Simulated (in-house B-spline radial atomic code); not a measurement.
**Ionising neutral curium with different functionals**

Computed with a radial B-spline atomic code at the basis-set limit: scalar-relativistic (spin-free X2C) Hamiltonian, Fermi nucleus of rms radius 5.81532 fm, spin-polarised at highest spin, spherical fractional occupations for the functionals, and exact exchange of hybrids averaged over the configuration. The ionisation energy is the difference of two self-consistent energies, [Rn] 5f7 6d1 7s2 → [Rn] 5f7 7s2, without Breit or QED terms; ε is the level of the shell that loses the electron (its least bound occupied spin orbital). There is no spin-orbit coupling in this Hamiltonian.

```json
{"method": "PBE0", "rung": "global hybrid", "ΔSCF (eV)": "5.65", "-ε(6d) (eV)": "3.38"}
{"method": "B3LYP", "rung": "global hybrid", "ΔSCF (eV)": "5.61", "-ε(6d) (eV)": "3.11"}
{"method": "TPSSh", "rung": "global hybrid", "ΔSCF (eV)": "5.62", "-ε(6d) (eV)": "2.81"}
{"method": "BHandHLYP", "rung": "global hybrid", "ΔSCF (eV)": "5.45", "-ε(6d) (eV)": "4.10"}
{"method": "r2SCAN0", "rung": "global hybrid", "ΔSCF (eV)": "5.69", "-ε(6d) (eV)": "3.46"}
{"method": "B97-1", "rung": "global hybrid", "ΔSCF (eV)": "5.50", "-ε(6d) (eV)": "3.07"}
{"method": "HSE06", "rung": "range-separated hybrid", "ΔSCF (eV)": "5.67", "-ε(6d) (eV)": "3.00"}
{"method": "wB97X", "rung": "range-separated hybrid", "ΔSCF (eV)": "5.40", "-ε(6d) (eV)": "5.25"}
{"method": "CAM-B3LYP", "rung": "range-separated hybrid", "ΔSCF (eV)": "5.54", "-ε(6d) (eV)": "4.43"}
{"method": "LC-wPBE", "rung": "range-separated hybrid", "ΔSCF (eV)": "5.54", "-ε(6d) (eV)": "5.68"}
```

Question: Among the functionals, which spreads more, the ΔSCF values or the orbital energies?

Answer: The orbital energies: ΔSCF values span about 0.29 eV and the orbital energies 2.87 eV; here energy differences depend much less on the functional than eigenvalues do.

Question: How do they compare with the NIST value?

Answer: NIST lists 5.992 eV (measured, ground level to ground level). Errors run from -0.59 to -0.30 eV; r2SCAN0 is closest (-0.30 eV), but part of that can be cancellation, since the calculations leave out spin-orbit coupling, Breit-QED terms, multiplet and fine-structure energies.

Run times: 10 timed runs behind this took 0.99 to 11 s of wall time each (median 1.3 s), on one thread (processor not recorded).
